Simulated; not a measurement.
The beryllium ion Be2+, configuration 1s1 2p1 (not the ground configuration). Calculated with a radial shooting solver on a logarithmic mesh with Libxc functionals: scalar-relativistic Kohn-Sham, SCAN, spin-polarised, spherical densities, finite nucleus; open shells are filled with parallel spins first; meta-GGA in the generalised Kohn-Sham scheme; Fermi nuclear charge, rms radius 2.519 fm.

Unscreened Slater integrals over Kohn-Sham orbitals (hartree). They are taken over the spin-up orbitals.

\begin{tabular}{lr}
integral & value \\ \hline
F0(2p,2p) & 0.56846 \\
F2(2p,2p) & 0.27037 \\
F0(2p,1s) & 0.77860 \\
G1(2p,1s) & 0.11651 \\
F0(1s,1s) & 2.4706 \\
\end{tabular}

Derived for the open shells (J is the average intra-shell exchange parameter used in DFT+U). 2p: J = F2/5 = 0.05407 hartree.

The run behind this took 0.06 s of wall time on one thread (processor not recorded).
